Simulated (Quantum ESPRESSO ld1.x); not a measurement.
ld1.x (Quantum ESPRESSO 7.5) input

```
 &input
    zed=96.0,
    iswitch=1,
    rel=1,
    lsd=1,
    dft='SLA-VWN',
    config='[Rn] 5f7 7s2',
    verbosity='high',
    prefix='ld1',
    max_out_wfc=37,
    file_charge='ld1.rho',
 /
```

Command: `OMP_NUM_THREADS=1 ld1.x < ld1.in > ld1.out`

Standard output:

```
     Program LD1 v.7.5 starts

     --------------------------- All-electron run ----------------------------

     scalar relativistic calculation

     atomic number is 96.00
     dft =SLA-VWN   lsd =1 sic =0 latt =0  beta=0.20 tr2=1.0E-14
     Exchange-correlation= SLA-VWN
                           (   1   2   0   0   0   0   0)
     mesh =2147 r(mesh) =  99.84828 a.u. xmin = -8.00 dx = 0.00800
     1 Ry =  13.60569312 eV, c = 137.03599908

     n l     nl                  e(Ry)          e(Ha)          e(eV)
     1 0     1S 1( 1.00)   -9473.867836895   -4736.933918447-128898.5384766
     2 0     2S 1( 1.00)   -1801.502244625    -900.751122312 -24510.6867008
     2 1     2P 1( 3.00)   -1471.989636104    -735.994818052 -20027.4392691
     3 0     3S 1( 1.00)    -461.658550175    -230.829275087  -6281.1845613
     3 1     3P 1( 3.00)    -371.216285018    -185.608142509  -5050.6548562
     4 0     4S 1( 1.00)    -121.105211763     -60.552605882  -1647.7203468
     4 1     4P 1( 3.00)     -91.637140724     -45.818570362  -1246.7868154
     3 2     3D 1( 5.00)    -298.230607518    -149.115303759  -4057.6341258
     5 0     5S 1( 1.00)     -28.151196635     -14.075598317   -383.0165425
     5 1     5P 1( 3.00)     -18.838425505      -9.419212753   -256.3098363
     4 2     4D 1( 5.00)     -63.910127012     -31.955063506   -869.5415756
     6 0     6S 1( 1.00)      -4.819362648      -2.409681324    -65.5707692
     5 2     5D 1( 5.00)      -9.571028138      -4.785514069   -130.2204717
     4 3     4F 1( 7.00)     -35.154000888     -17.577000444   -478.2945481
     6 1     6P 1( 3.00)      -2.567715923      -1.283857962    -34.9355549
     5 3     5F 1( 7.00)      -1.188607607      -0.594303804    -16.1718303
     7 0     7S 1( 1.00)      -0.806743875      -0.403371937    -10.9763096
     1 0     1S 2( 1.00)   -9473.867946067   -4736.933973033-128898.5399620
     2 0     2S 2( 1.00)   -1801.498757665    -900.749378832 -24510.6392582
     2 1     2P 2( 3.00)   -1471.986358885    -735.993179443 -20027.3946802
     3 0     3S 2( 1.00)    -461.599233832    -230.799616916  -6280.3775213
     3 1     3P 2( 3.00)    -371.154524710    -185.577262355  -5049.8145644
     4 0     4S 2( 1.00)    -121.061044975     -60.530522488  -1647.1194271
     4 1     4P 2( 3.00)     -91.596209009     -45.798104504  -1246.2299110
     3 2     3D 2( 5.00)    -298.180522213    -149.090261106  -4056.9526805
     5 0     5S 2( 1.00)     -27.956173203     -13.978086602   -380.3631135
     5 1     5P 2( 3.00)     -18.594426199      -9.297213100   -252.9900567
     4 2     4D 2( 5.00)     -63.865102322     -31.932551161   -868.9289835
     6 0     6S 2( 1.00)      -4.554036135      -2.277018067    -61.9608181
     5 2     5D 2( 5.00)      -9.285925273      -4.642962637   -126.3414496
     4 3     4F 2( 7.00)     -35.091142034     -17.545571017   -477.4393099
     6 1     6P 2( 3.00)      -2.372189486      -1.186094743    -32.2752822
     5 3     5F 2( 0.00)      -0.912372914      -0.456186457    -12.4134659
     7 0     7S 2( 1.00)      -0.771177612      -0.385588806    -10.4924059

     final scf error:  5.9E-15 reached in  31 iterations

     Etot =  -62420.916609 Ry,  -31210.458305 Ha, -849279.835844 eV
     Total magnetization:    7.00 Bohr mag.

     Ekin =   74968.468411 Ry,   37484.234205 Ha, 1019997.975097 eV
     Encl = -159410.921022 Ry,  -79705.460511 Ha,-2168896.071877 eV
     Eh   =   23011.485036 Ry,   11505.742518 Ha,  313087.203698 eV
     Exc  =    -989.949034 Ry,    -494.974517 Ha,  -13468.942762 eV

     normalization and overlap integrals

     s(1S/1S) =  1.000000  <r> =   0.0128  <r2> =    0.0002  r(max) =   0.0075
     s(1S/2S) = -0.060417
     s(1S/3S) = -0.026311
     s(1S/4S) = -0.013455
     s(1S/5S) = -0.006900
     s(1S/6S) = -0.003129
     s(1S/7S) = -0.001118
     s(2S/2S) =  1.000000  <r> =   0.0537  <r2> =    0.0034  r(max) =   0.0450
     s(2S/3S) = -0.017488
     s(2S/4S) = -0.008495
     s(2S/5S) = -0.004303
     s(2S/6S) = -0.001945
     s(2S/7S) = -0.000694
     s(2P/2P) =  1.000000  <r> =   0.0507  <r2> =    0.0032  r(max) =   0.0390
     s(2P/3P) = -0.012977
     s(2P/4P) = -0.006021
     s(2P/5P) = -0.002925
     s(2P/6P) = -0.001176
     s(3S/3S) =  1.000000  <r> =   0.1386  <r2> =    0.0220  r(max) =   0.1284
     s(3S/4S) = -0.006343
     s(3S/5S) = -0.003081
     s(3S/6S) = -0.001380
     s(3S/7S) = -0.000492
     s(3P/3P) =  1.000000  <r> =   0.1439  <r2> =    0.0241  r(max) =   0.1326
     s(3P/4P) = -0.005151
     s(3P/5P) = -0.002400
     s(3P/6P) = -0.000957
     s(4S/4S) =  1.000000  <r> =   0.2988  <r2> =    0.1007  r(max) =   0.2858
     s(4S/5S) = -0.002278
     s(4S/6S) = -0.000992
     s(4S/7S) = -0.000352
     s(4P/4P) =  1.000000  <r> =   0.3240  <r2> =    0.1191  r(max) =   0.3072
     s(4P/5P) = -0.001819
     s(4P/6P) = -0.000707
     s(3D/3D) =  1.000000  <r> =   0.1312  <r2> =    0.0201  r(max) =   0.1086
     s(3D/4D) = -0.003787
     s(3D/5D) = -0.001572
     s(5S/5S) =  1.000000  <r> =   0.6131  <r2> =    0.4201  r(max) =   0.5825
     s(5S/6S) = -0.000673
     s(5S/7S) = -0.000235
     s(5P/5P) =  1.000000  <r> =   0.6931  <r2> =    0.5391  r(max) =   0.6516
     s(5P/6P) = -0.000471
     s(4D/4D) =  1.000000  <r> =   0.3353  <r2> =    0.1293  r(max) =   0.3096
     s(4D/5D) = -0.001336
     s(6S/6S) =  1.000000  <r> =   1.3363  <r2> =    1.9938  r(max) =   1.2259
     s(6S/7S) = -0.000133
     s(5D/5D) =  1.000000  <r> =   0.8058  <r2> =    0.7369  r(max) =   0.7347
     s(4F/4F) =  1.000000  <r> =   0.3276  <r2> =    0.1251  r(max) =   0.2660
     s(4F/5F) = -0.000693
     s(6P/6P) =  1.000000  <r> =   1.6591  <r2> =    3.0961  r(max) =   1.4735
     s(5F/5F) =  1.000000  <r> =   1.2055  <r2> =    1.7698  r(max) =   0.9191
     s(7S/7S) =  1.000000  <r> =   3.4079  <r2> =   12.9862  r(max) =   3.0272
     s(1S/1S) =  1.000000  <r> =   0.0128  <r2> =    0.0002  r(max) =   0.0075
     s(1S/2S) = -0.060418
     s(1S/3S) = -0.026312
     s(1S/4S) = -0.013453
     s(1S/5S) = -0.006924
     s(1S/6S) = -0.003084
     s(1S/7S) = -0.001075
     s(2S/2S) =  1.000000  <r> =   0.0537  <r2> =    0.0034  r(max) =   0.0450
     s(2S/3S) = -0.017489
     s(2S/4S) = -0.008494
     s(2S/5S) = -0.004318
     s(2S/6S) = -0.001917
     s(2S/7S) = -0.000668
     s(2P/2P) =  1.000000  <r> =   0.0507  <r2> =    0.0032  r(max) =   0.0390
     s(2P/3P) = -0.012978
     s(2P/4P) = -0.006021
     s(2P/5P) = -0.002938
     s(2P/6P) = -0.001140
     s(3S/3S) =  1.000000  <r> =   0.1386  <r2> =    0.0220  r(max) =   0.1284
     s(3S/4S) = -0.006342
     s(3S/5S) = -0.003092
     s(3S/6S) = -0.001360
     s(3S/7S) = -0.000473
     s(3P/3P) =  1.000000  <r> =   0.1439  <r2> =    0.0241  r(max) =   0.1326
     s(3P/4P) = -0.005151
     s(3P/5P) = -0.002411
     s(3P/6P) = -0.000927
     s(4S/4S) =  1.000000  <r> =   0.2988  <r2> =    0.1007  r(max) =   0.2858
     s(4S/5S) = -0.002285
     s(4S/6S) = -0.000977
     s(4S/7S) = -0.000338
     s(4P/4P) =  1.000000  <r> =   0.3240  <r2> =    0.1191  r(max) =   0.3072
     s(4P/5P) = -0.001826
     s(4P/6P) = -0.000685
     s(3D/3D) =  1.000000  <r> =   0.1312  <r2> =    0.0201  r(max) =   0.1086
     s(3D/4D) = -0.003787
     s(3D/5D) = -0.001580
     s(5S/5S) =  1.000000  <r> =   0.6116  <r2> =    0.4182  r(max) =   0.5825
     s(5S/6S) = -0.000666
     s(5S/7S) = -0.000227
     s(5P/5P) =  1.000000  <r> =   0.6912  <r2> =    0.5362  r(max) =   0.6516
     s(5P/6P) = -0.000458
     s(4D/4D) =  1.000000  <r> =   0.3352  <r2> =    0.1292  r(max) =   0.3096
     s(4D/5D) = -0.001342
     s(6S/6S) =  1.000000  <r> =   1.3496  <r2> =    2.0359  r(max) =   1.2357
     s(6S/7S) = -0.000126
     s(5D/5D) =  1.000000  <r> =   0.8036  <r2> =    0.7336  r(max) =   0.7288
     s(4F/4F) =  1.000000  <r> =   0.3275  <r2> =    0.1250  r(max) =   0.2660
     s(4F/5F) = -0.000679
     s(6P/6P) =  1.000000  <r> =   1.6945  <r2> =    3.2361  r(max) =   1.4854
     s(5F/5F) =  1.000000  <r> =   1.2524  <r2> =    1.9513  r(max) =   0.9191
     s(7S/7S) =  1.000000  <r> =   3.5037  <r2> =   13.7232  r(max) =   3.1008

     ------------------------ End of All-electron run ------------------------
```

Run on one thread of a shared host, so times are rough (Intel(R) Xeon(R) Processor @ 2.60GHz): 0.93 s of CPU time, 1.2 s wall, 31 iterations on 2147 mesh points.
